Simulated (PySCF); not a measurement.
Si(Cl)3(NH2) (Cl3H2NSi), SMILES N[Si](Cl)(Cl)Cl. Atoms are numbered in the order given.

```xyz
7

N      1.9560     0.2823     0.0000
Si     0.2761     0.0324     0.0000
Cl    -0.5037     0.8942     1.6964
Cl    -0.5037     0.8942    -1.6964
Cl    -0.3197    -1.9486     0.0000
H      2.5007     0.1462     0.8457
H      2.5007     0.1462    -0.8457
```

The structure is a stationary point at B3LYP-D3(BJ)/def2-SVP. One conformer was computed; it need not be the lowest.

All values below come from PySCF with B3LYP/def2-TZVP.

Atomic charges (e):

```json
[
 {"atom": "N1", "Mulliken": "-0.57", "IAO": "-0.86", "meta-Löwdin": "(withheld)", "Löwdin": "-0.24"},
 {"atom": "Si2", "Mulliken": "0.73", "IAO": "1.20", "meta-Löwdin": "(withheld)", "Löwdin": "-0.82"},
 {"atom": "Cl3", "Mulliken": "-0.21", "IAO": "-0.30", "meta-Löwdin": "(withheld)", "Löwdin": "0.25"},
 {"atom": "Cl4", "Mulliken": "-0.21", "IAO": "-0.30", "meta-Löwdin": "(withheld)", "Löwdin": "0.25"},
 {"atom": "Cl5", "Mulliken": "-0.22", "IAO": "-0.32", "meta-Löwdin": "(withheld)", "Löwdin": "0.22"},
 {"atom": "H6", "Mulliken": "0.24", "IAO": "0.29", "meta-Löwdin": "(withheld)", "Löwdin": "0.17"},
 {"atom": "H7", "Mulliken": "0.24", "IAO": "0.29", "meta-Löwdin": "(withheld)", "Löwdin": "0.17"}
]
```

What belongs in the gaps? (Estimate from the structure and the level; the computed values follow.)


- N1, meta-Löwdin: -0.73
- Si2, meta-Löwdin: 1.07
- Cl3, meta-Löwdin: -0.28
- Cl4, meta-Löwdin: -0.28
- Cl5, meta-Löwdin: -0.29
- H6, meta-Löwdin: 0.25
- H7, meta-Löwdin: 0.25

Computed Mayer and Wiberg (Löwdin basis) orders of the bonds:
| bond | Mayer | Wiberg |
|---|---|---|
| N1–Si2 | 1.22 | 1.59 |
| Si2–Cl3 | 1.18 | 1.82 |
| Si2–Cl4 | 1.18 | 1.82 |
| Si2–Cl5 | 1.16 | 1.80 |
| N1–H6 | 0.91 | 0.94 |
| N1–H7 | 0.91 | 0.94 |
